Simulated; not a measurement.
## Four-centre ligand exchange

Start structure (SnH6O, closed shell), relaxed at PBE0-D4/def2-TZVP:

```
8
angstrom
Sn 0.5841 -0.4763 1.0776
O -0.8601 0.3824 0.0455
H 1.1597 -1.6663 0.0123
H -0.0948 -1.1323 2.5018
H 1.7586 0.7075 1.4499
H -0.6962 0.5244 -2.4265
H -0.5782 0.5445 -3.1660
H -1.2730 1.1162 0.5055
```

The step: SnH₄O ([OH][SnH3]) + H₂ → SnH₄ + H₂O; bonds formed: Sn1–H7, O2–H6; bonds broken: Sn1–O2, H6–H7. Basis: def2-TZVPP and def2-QZVPP; cores frozen in the correlated methods. Filled d shells of the heavier atoms are correlated. Core potentials replace the inner electrons of the atoms past krypton. The def2 sets are not built for correlating such inner shells, so the correlated values are less sure here. Extrapolation: Hartree–Fock as exp(−7.88 √X), correlation as X^−2.97. Energies below are by CCSD(T) at an estimated basis limit (MP2 extrapolated from triple and quadruple zeta, plus CCSD(T) − MP2 in triple zeta).

(1) What are the electronic barrier and the energy of the step, from the start structure to the end structure? (To be estimated.)

The T1 diagnostic stays at or below 0.015.

## Answers

(1) By the calculation: Barrier 1.599 eV; step energy -0.101 eV (downhill); reverse barrier, their difference, 1.700 eV. Barrier and step energy count from the start structure, the reverse barrier from the end structure.

The saddle point: One imaginary mode of 1327i cm⁻¹.
```
  pair  start (Å)  saddle (Å)  end (Å)
Sn1–H7       4.52        2.10     1.70
 O2–H6       2.48        1.19     0.96
Sn1–O2       1.97        2.18     3.15
 H6–H7       0.75        1.06     3.04
```

Zero-point energy (harmonic, PBE0-D4): ZPE is 1.228 eV at the start and 1.257 eV at the saddle, so the barrier goes from 1.599 to 1.629 eV.

Labels in which every atom is bracketed show which atoms are joined, not bond orders.

For scale, one of the runs: CCSD(T)/def2-TZVPP, 165 basis functions, launched by `dft run in.yaml --threads 2 --pin off --events-out ev --progress --plain --max-ram 4352MiB`. The run took 52 s on 2 CPU threads of an Arm Neoverse V1 (shared host), with 1.5 GiB of host memory at its peak.
